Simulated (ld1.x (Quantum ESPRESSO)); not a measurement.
**How hard is this Lu (Z = 71) PAW potential?**

ld1.x (Quantum ESPRESSO) 7.5 input, shortened:

```
&input
   title='Lu', zed=71., rel=1, dft='PBE', iswitch=3,
   config='[Xe] 4f14 5d1 6s0.5 6p0'
 /
 &inputp
   pseudotype=3, lpaw=.true., tm=.true., lloc=-2, rcloc=2.00,
   nlcc=.true., rcore=0.85,
   which_augfun='BESSEL', rmatch_augfun=1.00
 /
8
5S  1  0   2.00   0.00  1.55  1.80  0.0
6S  2  0   0.50   0.00  1.55  1.80  0.0
5P  2  1   6.00   0.00  2.00  2.20  0.0
6P  3  1   0.00   0.00  2.00  2.20  0.0
5D  3  2   1.00   0.00  2.45  3.40  0.0
5D  3  2   0.00   2.95  2.45  3.40  0.0
4F  4  3  14.00   0.00  0.95  1.20  0.0
4F  4  3   0.00   1.95  0.95  1.20  0.0
 &test
   configts(1)='4f14 5s2 5p6 5d1 6s0.5 6p0'
 /
```

The pseudo-atom Hamiltonian at the reference potential is diagonalised in spherical Bessel functions j_l(qr) that vanish at 20 bohr, with q² up to the cutoff. All-electron valence levels (Ry): 5s -5.2647, 6s -0.9740, 5p -3.1030, 6p -0.6341, 5d -0.8338, 4f -1.4831.

How do the lowest levels (Ry) of each channel move with the cutoff, and are there ghosts?

```json
{"cutoff (Ry)": "8", "s #1": "-5.1646", "s #2": "-0.9354", "s #3": "-0.3448", "p #1": "-3.0162", "p #2": "-0.5823", "p #3": "-0.2328", "d #1": "-0.8328", "f #1": "-0.1857", "Σ f·Δε (mRy)": "18905.8"}
{"cutoff (Ry)": "18", "s #1": "-5.2641", "s #2": "-0.9695", "s #3": "-0.3551", "p #1": "-3.1025", "p #2": "-0.6186", "p #3": "-0.2452", "d #1": "-0.8337", "f #1": "-0.1876", "Σ f·Δε (mRy)": "18143.8"}
{"cutoff (Ry)": "30", "s #1": "-5.2645", "s #2": "-0.9739", "s #3": "-0.3565", "p #1": "-3.1030", "p #2": "-0.6339", "p #3": "-0.2511", "d #1": "-0.8338", "f #1": "-0.3751", "Σ f·Δε (mRy)": "15512.8"}
{"cutoff (Ry)": "50", "s #1": "-5.2647", "s #2": "-0.9740", "s #3": "-0.3566", "p #1": "-3.1030", "p #2": "-0.6341", "p #3": "-0.2512", "d #1": "-0.8338", "f #1": "-1.2769", "Σ f·Δε (mRy)": "2887.2"}
{"cutoff (Ry)": "80", "s #1": "-5.2648", "s #2": "-0.9741", "s #3": "-0.3566", "p #1": "-3.1030", "p #2": "-0.6341", "p #3": "-0.2512", "d #1": "-0.8338", "f #1": "-1.4728", "Σ f·Δε (mRy)": "144.1"}
{"cutoff (Ry)": "120", "s #1": "-5.2648", "s #2": "-0.9741", "s #3": "-0.3566", "p #1": "-3.1030", "p #2": "-0.6341", "p #3": "-0.2512", "d #1": "-0.8338", "f #1": "-1.4819", "Σ f·Δε (mRy)": "17.4"}
{"cutoff (Ry)": "180", "s #1": "-5.2648", "s #2": "-0.9741", "s #3": "-0.3566", "p #1": "-3.1030", "p #2": "-0.6341", "p #3": "-0.2512", "d #1": "-0.8338", "f #1": "-1.4829", "Σ f·Δε (mRy)": "2.7"}
{"cutoff (Ry)": "300", "s #1": "-5.2648", "s #2": "-0.9741", "s #3": "-0.3566", "p #1": "-3.1030", "p #2": "-0.6341", "p #3": "-0.2512", "d #1": "-0.8338", "f #1": "-1.4831", "Σ f·Δε (mRy)": "0.1"}
{"cutoff (Ry)": "400", "s #1": "-5.2648", "s #2": "-0.9741", "s #3": "-0.3566", "p #1": "-3.1030", "p #2": "-0.6341", "p #3": "-0.2512", "d #1": "-0.8338", "f #1": "-1.4831", "Σ f·Δε (mRy)": "0.0"}
```

Result: no extra level below or beside the all-electron valence levels (s, p, d, f tested); 10 mRy is reached at 140 Ry and 1 mRy at 230 Ry.

Run time: the calculation behind this took 5.4 s of wall time on one thread (processor not recorded).
